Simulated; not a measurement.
Basis-set extrapolation for C$_{10}$H$_{22}$S, SMILES `CC(C)CCSCCC(C)C` (PBE0-D4/def2-TZVP geometry, frozen core). Multiplicity 1, RHF reference.

|  | def2-TZVPP | def2-QZVPP |
| --- | --- | --- |
| HF | -789.180522 | -789.210172 |
| MP2 correlation | -1.943136 | -2.067580 |
| CCSD(T) correlation | -2.148945 | not run |

Energies in hartree. Use E(X) = E(∞) + A·exp(−7.88·√X) for Hartree–Fock and E(X) = E(∞) + B·X^(−2.97) for correlation, with X = 3 and 4, and add CCSD(T) minus MP2 of the smaller set to the MP2 limit.

Problem. What is the CCSD(T) energy at the basis-set limit?

Solution. HF limit: -789.210172 + (-0.029650) × 0.13774 = -789.21426. MP2 limit: -2.067580 + (-0.124444) × 0.74074 = -2.15976. Higher-order term: -2.148945 − (-1.943136) = -0.20581. Total: -791.57983 hartree, 157.1 kcal/mol below CCSD(T)/def2-TZVPP.

Wall times of runs on this molecule (33 atoms): PBE0-D4/def2-TZVPP single point, 2.4 s; CCSD(T)/def2-TZVPP single point, 1.8 min. They ran on one NVIDIA H100 GPU, with 11 threads of AMD EPYC 7R13. The hosts were shared with other jobs. The program was a development build.
